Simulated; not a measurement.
Calculated with an electronic-structure code (gas phase, PBE0-D4/def2-TZVP geometries, no zero-point term in ΔE). CCSD(T)/CBS is the MP2 limit (def2-TZVPP, def2-QZVPP) plus CCSD(T) − MP2 in def2-TZVPP, frozen cores. Functionals use def2-TZVPP. B3LYP here is the variant with VWN-RPA as its local correlation; programs differ in this. For Ge outer-core shells are correlated without core-valence functions, which leaves a few kJ/mol of doubt a bond. Scalar relativity is left out up to krypton. One conformer a species, not always the lowest.

Consider the ligand exchange at the Si–O bond: `OC(O)(O)O[SiH3]` + `[NH2][GeH2][OH]` → `[OH][GeH2][NH][SiH3]` + `OC(O)(O)O`.

Question: Is it downhill or uphill in electronic energy at CCSD(T)/CBS, and by how much? (Best estimate.)

Answer: Computed: Uphill: ΔE = +17.2 kJ/mol.

Question: What do these levels give: r2SCAN-D4, B3LYP-D4, ωB97M-V, HF/def2-TZVPP, MP2/def2-TZVPP, CCSD(T)/def2-TZVPP? (Estimate.)

Answer: Computed: r2SCAN-D4 18.6, B3LYP-D4 19.2, ωB97M-V 17.7, HF/def2-TZVPP 21.9, MP2/def2-TZVPP 15.6, CCSD(T)/def2-TZVPP 15.7 kJ/mol.

Largest T1 diagnostic among the species: 0.012.

In def2-TZVPP, CCSD(T) changes the Hartree–Fock value by −6.2 kJ/mol (the triples alone add −0.8 kJ/mol) and MP2 changes it by −6.3 kJ/mol.

Wall-clock times of runs on species here (8 to 12 atoms): PBE0-D4/def2-TZVPP single point (4 runs), 2.5 to 3.6 s each; CCSD(T)/def2-TZVPP single point (4 runs), 65 s to 5.5 min each. They ran on 2 to 4 threads of Arm Neoverse V1 or Arm Neoverse V2. The hosts were shared, so the times are rough. The program was a development build.
